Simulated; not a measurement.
Se3+, 31 electrons, occupied as [Ar] 3d9.5 4s2 4p1 4d0.5 (fractional occupations, a model configuration).

Method: scalar-relativistic Kohn-Sham, r2SCAN, spin-polarised, spherical densities, finite nucleus; open shells are filled with parallel spins first; meta-GGA in the generalised Kohn-Sham scheme; Fermi nuclear charge, rms radius 4.14 fm; computed with a radial shooting solver on a logarithmic mesh with Libxc functionals.

Energy parts (eV):
total: -66034.056
kinetic: 67389.376
electron-nucleus: -157843.632
Hartree: 26779.521
exchange-correlation: -2359.321

Orbitals (lengths in bohr, moments of r in powers of bohr; r(max) is where P^2 peaks):
| orbital | occ. | eigenvalue (eV) | r(max) | <r> |
|---|---|---|---|---|
| 1s up | 1 | -12585.61 | 0.02880 | 0.04409 |
| 1s down | 1 | -12585.49 | 0.02880 | 0.04409 |
| 2s up | 1 | -1667.951 | 0.1643 | 0.1957 |
| 2s down | 1 | -1667.231 | 0.1643 | 0.1957 |
| 2p up | 3 | -1470.640 | 0.1318 | 0.1711 |
| 2p down | 3 | -1470.031 | 0.1318 | 0.1711 |
| 3s up | 1 | -264.8103 | 0.5004 | 0.5700 |
| 3s down | 1 | -263.7070 | 0.5007 | 0.5705 |
| 3p up | 3 | -202.2046 | 0.4986 | 0.5844 |
| 3p down | 3 | -201.0678 | 0.4990 | 0.5849 |
| 3d up | 5 | -99.2960 | 0.4510 | 0.6145 |
| 3d down | 4.5 | -98.0400 | 0.4517 | 0.6145 |
| 4s up | 1 | -53.7532 | 1.429 | 1.612 |
| 4s down | 1 | -51.4847 | 1.422 | 1.602 |
| 4p up | 1 | -39.9139 | 1.601 | 1.826 |
| 4p down | 0 | -37.3255 | 1.584 | 1.796 |
| 4d up | 0.5 | -21.0583 | 2.148 | 2.518 |
| 4d down | 0 | -16.8774 | 2.021 | 2.293 |
| 4f up | 0 | -9.6960 | 3.909 | 4.447 |
| 5s up | 0 | -18.7896 | 3.450 | 3.630 |
| 5p up | 0 | -14.9844 | 3.976 | 4.189 |

The highest occupied level is 4d up at -21.058 eV. The configuration is held as typed, so some empty levels lie below it. The spin density at the nucleus is -1.065 e/bohr^3 (1s -0.237, 2s -0.880, 3s 1.040, 4s -0.988). The density falls to 0.001 e/bohr^3 at r = 3.52 bohr. Summed over all electrons, <r^2> = 21.17 bohr^2, which gives a Langevin (diamagnetic) susceptibility term of -16.8 x 10^-6 cm^3/mol.

Run on one thread of a shared host, so times are rough (Arm Neoverse N1): 0.26 s of CPU time, 0.26 s wall, 13 iterations on 2213 mesh points.
